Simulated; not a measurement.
Reactions of C₂H₆BFO (`COB(C)F`).

Calculated with an electronic-structure code (gas phase, PBE0-D4/def2-TZVP geometries, no zero-point term in ΔE). CCSD(T)/CBS adds triple-zeta CCSD(T) − MP2 to the extrapolated MP2 energy (def2 sets, frozen cores). This one scheme is used for every species. DFT in def2-TZVPP. def2 core potentials past Kr. For Br, Ga, Ge, I, Mg outer-core shells are correlated without core-valence functions, which leaves a few kJ/mol of doubt a bond. Scalar relativity is left out up to krypton. One conformer a species, not always the lowest.

```tsv
reaction	CCSD(T)/CBS(def2) (eV)
`COB(C)F` + `[SH][Mg][SH]` → `COB(C)S` + `[F][Mg][SH]`	0.26
`COB(C)F` + `COCI` → `CB(F)I` + `COCOC`	0.86
`COB(C)F` + `C=N[SiH](N)[SiH3]` → `COB(N)F` + `C=N[SiH](C)[SiH3]`	-0.41
`COB(C)F` + `O=CO` → `COB(C)O` + `O=CF`	0.44
`COB(C)F` + `C[O][Ga]([OH])[Cl]` → `COB(C)OC` + `[OH][Ga]([F])[Cl]`	?
`COB(C)F` + HBr → `COB(F)Br` + CH₄	?
`COB(C)F` + `C[O][Ge]([OH])([Cl])[Cl]` → `COB(F)Cl` + `C[O][Ge]([CH3])([OH])[Cl]`	-0.17
`COB(C)F` + `F[SiH2][NH][AlH2]` → `COB(F)[SiH2]F` + `C[NH][AlH2]`	2.07
`COB(C)F` + `C#[C][Ga]([Cl])[Cl]` → `C#CB(C)F` + `C[O][Ga]([Cl])[Cl]`	0.82
`COB(C)F` + `F[SiH2]N[SiH3]` → `CN([SiH3])[SiH2]F` + `COBF`	?
```

**Question.** Fill in the missing values. (Best estimate.)

**Answer.** The program gave: `COB(C)F` + `C[O][Ga]([OH])[Cl]` → `COB(C)OC` + `[OH][Ga]([F])[Cl]`: -0.10 eV; `COB(C)F` + HBr → `COB(F)Br` + CH₄: -0.75 eV; `COB(C)F` + `F[SiH2]N[SiH3]` → `CN([SiH3])[SiH2]F` + `COBF`: +0.90 eV.

Largest T1 diagnostic: 0.016, for `O=CO`.

Wall-clock times of runs on species here (2 to 15 atoms): PBE0-D4/def2-TZVPP single point (31 runs), 0.25 to 7.5 s each on 2 to 4 threads, plus one NVIDIA H100 GPU for 3 of the runs; PBE0-D4/def2-TZVP vibrational analysis (22 runs), 1.7 s to 2.5 min each on 2 to 4 threads, plus one NVIDIA H100 GPU for one of the runs. They ran on various AMD EPYC, Arm Neoverse and Intel Xeon processors (where recorded). Some hosts and some GPUs were shared, so the times are rough. The program was a development build.
